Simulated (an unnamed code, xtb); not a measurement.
## C4H9GeNSi: which of two isomers lies lower

We compare X, `N#C[C@@]1([SiH3])C[CH2][GeH2]1`, a singlet, with Y, `C#C[Si@@H]1NC[CH2][GeH2]1`, a singlet. Both are isolated molecules in the gas phase, relaxed with PBE-D3(BJ)/def2-SVP; the shapes shown needn't be the lowest conformers.

X (Å):

| atom | x (Å) | y (Å) | z (Å) |
| --- | --- | --- | --- |
| C | -0.8719 | -2.1561 | 1.5710 |
| C | -0.9269 | -0.7176 | 1.6087 |
| C | 0.3378 | 0.0528 | 1.0579 |
| C | -0.2907 | 1.2280 | 0.2615 |
| Ge | -2.0032 | 0.2261 | 0.1606 |
| N | -0.8344 | -3.3316 | 1.5444 |
| Si | -1.4806 | -0.1174 | 3.3368 |
| H | -0.4578 | -0.5037 | 4.3691 |
| H | -1.5886 | 1.3841 | 3.2911 |
| H | -2.8182 | -0.7054 | 3.6792 |
| H | 1.0478 | 0.3629 | 1.8553 |
| H | 0.8972 | -0.6221 | 0.3790 |
| H | 0.2247 | 1.4971 | -0.6787 |
| H | -0.4170 | 2.1425 | 0.8735 |
| H | -2.2104 | -0.6608 | -1.0923 |
| H | -3.3270 | 0.9012 | 0.6094 |

Y (Å):

```xyz
16

C     3.5556   -0.4927    2.0595
C     2.3588   -0.7396    1.9187
C    -1.0843   -0.3759   -0.4526
C    -1.2065    1.0007    0.2207
Ge   -0.8774    0.7796    2.1779
N     0.0793   -1.1131    0.0488
Si    0.5556   -1.0706    1.7335
H     4.6084   -0.2739    2.1815
H     0.2745   -2.3308    2.5139
H     0.4107   -1.8530   -0.5735
H    -0.9773   -0.2430   -1.5524
H    -2.0410   -0.9377   -0.3053
H    -0.4145    1.6821   -0.1526
H    -2.1913    1.4641    0.0146
H    -0.2525    2.0458    2.8134
H    -2.1805    0.4098    2.9393
```

Quicker runs give these differences E(Y) − E(X): GFN2-xTB −20.3 kJ/mol; HF/STO-3G +27.7 kJ/mol (at GFN2-xTB geometries); r2SCAN-D4/def2-SVP −7.7 kJ/mol (at GFN2-xTB geometries).

**Question.** Estimate which is lower in electronic energy at CCSD(T)/def2-SVP + ΔMP2/def2-TZVPP, and by roughly how much.

**Answer.** Not settled: CCSD(T)/def2-SVP + ΔMP2/def2-TZVPP gives E(Y) − E(X) = −13.9 kJ/mol, but this leans on the basis-set step: CCSD(T) alone gives +12.0 kJ/mol.

The same difference at several levels:

```
                             level             geometry  E(Y) − E(X) (kJ/mol)  departure from the last row (kJ/mol)  job, with rough time for the two
                          GFN2-xTB             GFN2-xTB                   −20.3                                  −6.4                      optimisation
                         HF/STO-3G             GFN2-xTB                   +27.7                                 +41.6              single point, 0.56 s
                r2SCAN-D4/def2-SVP             GFN2-xTB                    −7.7                                  +6.2               single point, 5.1 s
               PBE-D3(BJ)/def2-SVP  PBE-D3(BJ)/def2-SVP                    −3.8                                 +10.1                optimisation, 38 s
                       HF/def2-SVP  PBE-D3(BJ)/def2-SVP                   −12.3                                  +1.6           part of the CCSD(T) run
                      MP2/def2-SVP  PBE-D3(BJ)/def2-SVP                   +17.0                                 +30.9           part of the CCSD(T) run
                  CCSD(T)/def2-SVP  PBE-D3(BJ)/def2-SVP                   +12.0                                 +25.9                      single point
CCSD(T)/def2-SVP + ΔMP2/def2-TZVPP  PBE-D3(BJ)/def2-SVP                   −13.9                                                   single point, 2.3 min
```

As drawn, Y has 1 C≡C, 1 N–Si, 1 C–N, 1 Ge–Si, 1 C–H, 1 N–H in place of 1 C≡N, 2 C–C, 1 C–Ge, 2 Si–H. Structure X has a 4-membered ring, Y a 5-membered ring.

HF/STO-3G, MP2/def2-SVP, CCSD(T)/def2-SVP put the two in the other order. The largest departure from CCSD(T)/def2-SVP + ΔMP2/def2-TZVPP is that of HF/STO-3G, 41.6 kJ/mol. The last row adds to CCSD(T) the change of the MP2 difference between the two basis sets, here −25.9 kJ/mol, a large step that makes the value less sure.

With thermal terms from frequencies at re-optimised GFN2-xTB minima (ideal gas, soft modes damped towards free rotors, one conformer each, 298.15 K, 1 atm): the zero-point term adds +13.8 kJ/mol; ΔH is −0.3 and ΔG +0.2 kJ/mol.

The correlated steps freeze 19 core orbitals; the filled d shell of Ge is correlated, in a basis made for valence electrons. Run with the unnamed code, xtb 6.7.1; the last row on 4 threads of Arm Neoverse V2 on a shared host.

Wall times with 16 atoms in the input: unnamed code (10 runs), 0.28 to 56 s each. They ran on 4 threads of Arm Neoverse V2. The machines were shared, and the unnamed code was a development build.
